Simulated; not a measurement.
One group Y is varied and pulled off as a radical: football cage [(HSn)11(YSn)O14(OH)6]2+, six-coordinate site. All species are isolated molecules in the gas phase. Each species was relaxed from one start; no search for lower structures was made at this level. In the def2 sets, heavy atoms carry core potentials. Strings in code marks are SMILES.

Computed with PBE-D3(BJ)/def2-SVP. All candidates: charge +2, multiplicity 1.

| Item | Value |
|---|---|
| HOMO | -10.36 eV |
| vertical electron affinity (Delta-SCF) | 6.70 eV |
| HOMO–LUMO gap | 2.23 eV |

**Question.** Identify which member has these values.
(A) football cage [(HSn)11(tert-butylSn)O14(OH)6]2+, six-coordinate site
(B) football cage [(HSn)11(methylSn)O14(OH)6]2+, six-coordinate site
(C) football cage [(HSn)11(n-butylSn)O14(OH)6]2+, six-coordinate site
(D) football cage [(HSn)11(benzylSn)O14(OH)6]2+, six-coordinate site

**Answer.** D, football cage [(HSn)11(benzylSn)O14(OH)6]2+, six-coordinate site. The others give football cage [(HSn)11(n-butylSn)O14(OH)6]2+, six-coordinate site: -11.36 eV, 6.74 eV, 3.18 eV; football cage [(HSn)11(tert-butylSn)O14(OH)6]2+, six-coordinate site: -11.12 eV, 6.73 eV, 2.95 eV; football cage [(HSn)11(methylSn)O14(OH)6]2+, six-coordinate site: -11.92 eV, 6.78 eV, 3.68 eV
